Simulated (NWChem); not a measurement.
```tsv
	SMILES	formula	geometry optimised at
A	F[SiH2][SiH2]O	Si2H5OF	B3LYP/6-31G* (spherical d)
B	C#CCCCC	C6H10	PBE0/def2-SVP
C	C=C(I)I	C2H2I2	PBE0/def2-SVP
D	C[O][Ge][SH]	CH4GeOS, singlet	PBE-D3(BJ)/def2-SVP
```

Problem. Rank by dipole moment, lowest first, as NWChem gives it at B3LYP/def2-SVP; def2 core potentials past Kr. Flexible species stand in one conformer each, which need not be the lowest.

Solution. A (0.35 D), B (0.66 D), C (0.93 D), D (2.16 D)
